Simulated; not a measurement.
All-electron atom: the gold ion Au4+ in [Xe] 4f14 5d7 (the NIST ground configuration). Method: Dirac Kohn-Sham, PBE, spin-unpolarised, spherical densities, point nucleus; open shells fill j = l - 1/2 first; computed with a radial shooting solver on a logarithmic mesh with Libxc functionals.

Normalised radial functions P(r) = r R(r) (large component), r in bohr:

r,5s1/2,5p3/2
0.002603,0.1558,0.0085
0.003006,0.1684,0.0110
0.003472,0.1807,0.0142
0.003977,0.1916,0.0181
0.004593,0.2020,0.0232
0.005305,0.2104,0.0297
0.006078,0.2156,0.0374
0.007019,0.2173,0.0474
0.008042,0.2142,0.0589
0.009287,0.2046,0.0738
0.01073,0.1871,0.0915
0.01229,0.1621,0.1113
0.01419,0.1257,0.1353
0.01639,0.0784,0.1623
0.01878,0.0238,0.1899
0.02169,-0.0430,0.2201
0.02504,-0.1161,0.2493
0.02869,-0.1863,0.2732
0.03314,-0.2548,0.2906
0.03796,-0.3057,0.2952
0.04384,-0.3345,0.2820
0.05063,-0.3265,0.2450
0.05801,-0.2772,0.1845
0.067,-0.1773,0.0924
0.07737,-0.0333,-0.0245
0.08864,0.1282,-0.1480
0.1024,0.2985,-0.2749
0.1173,0.4245,-0.3690
0.1355,0.4811,-0.4149
0.1564,0.4265,-0.3816
0.1792,0.2634,-0.2671
0.207,-0.0050,-0.0666
0.239,-0.3127,0.1811
0.2739,-0.5612,0.4068
0.3163,-0.6940,0.5727
0.3653,-0.6316,0.6057
0.4185,-0.3845,0.4878
0.4833,0.0267,0.2166
0.5537,0.4698,-0.1318
0.6395,0.8886,-0.5238
0.7385,1.1647,-0.8586
0.8461,1.2523,-1.0642
0.9771,1.1701,-1.1353
1.128,0.9603,-1.0635
1.293,0.7120,-0.9003
1.493,0.4603,-0.6791
1.724,0.2618,-0.4590
1.976,0.1354,-0.2851
2.282,0.0581,-0.1525
2.614,0.0224,-0.0745
3.019,0.0068,-0.0300
3.486,0.0016,-0.0101
3.994,0.0003,-0.0030
4.613,0.0000,-0.0006

5s1/2: eigenvalue -159.91 eV, 4 radial nodes at r = 0.0198, 0.0797, 0.206, 0.479 bohr, <r> = 0.922 bohr, 90 % of the charge inside 1.32 bohr. 5p3/2: eigenvalue -106.29 eV, 3 radial nodes at r = 0.0752, 0.215, 0.527 bohr, <r> = 1.08 bohr, 90 % of the charge inside 1.56 bohr.

Run time: the run behind this took 0.18 s on one thread (processor not recorded).
